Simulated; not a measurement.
Values are calculated unless marked as measured or tabulated.
Exchange energies: the exact (Fock) value of the Kohn-Sham orbitals and density-functional approximations, as 100 (|E| - |E exact|)/|E exact|, negative where the magnitude is too small. Species: Ho64+ [He] 2s1; Bk4+ [Rn] 5f7; Cu+ [Ar] 3d10; Rb4+ [Ar] 3d10 4s2 4p3; Sc3+ [Ar]. Code: a radial shooting solver on a logarithmic mesh with Libxc functionals. Model: non-relativistic Kohn-Sham, r2SCAN, spin-polarised, spherical densities, point nucleus; meta-GGA in the generalised Kohn-Sham scheme. Every spin shell is full or empty, so the densities are truly spherical. Functionals are evaluated on that one density, not self-consistently.

| functional | Ho64+ | Bk4+ | Cu+ | Rb4+ | Sc3+ |
|---|---|---|---|---|---|
| exact (hartree) | -48.0021 | -469.316 | -65.5349 | -96.5258 | -37.3294 |
| LDA | -13.16 | -3.52 | -5.74 | -5.53 | -7.39 |
| PBEsol | -5.62 | -1.69 | -2.39 | -2.52 | -3.31 |
| revPBE | -0.12 | -0.28 | +0.17 | -0.23 | -0.23 |
| RPBE | +0.15 | -0.25 | +0.25 | -0.16 | -0.12 |
| PW86 | +0.28 | -0.47 | +0.54 | +0.01 | +0.31 |
| OPTX | -0.26 | +2.09 | +1.02 | +0.92 | +0.16 |
| SOGGA | -5.79 | -1.69 | -2.41 | -2.54 | -3.35 |
| B86b | -0.51 | -0.04 | +0.45 | +0.05 | 0.00 |
| EV93 | +4.05 | -0.58 | +0.61 | 0.00 | +0.77 |
| TPSS | +0.34 | -0.49 | +0.36 | -0.13 | +0.11 |
| r2SCAN | -0.32 | -0.24 | +0.25 | -0.03 | 0.00 |
| Tao-Mo | +0.42 | -0.85 | -0.23 | -0.69 | -0.30 |
| TASK | -2.00 | -1.70 | -2.47 | -2.41 | -2.88 |
| MVS | -0.46 | +0.03 | +0.25 | +0.04 | -0.17 |

Timing: 5 timed runs behind this took 0.15 to 0.58 s of wall time each (median 0.33 s), on one thread (processor not recorded).
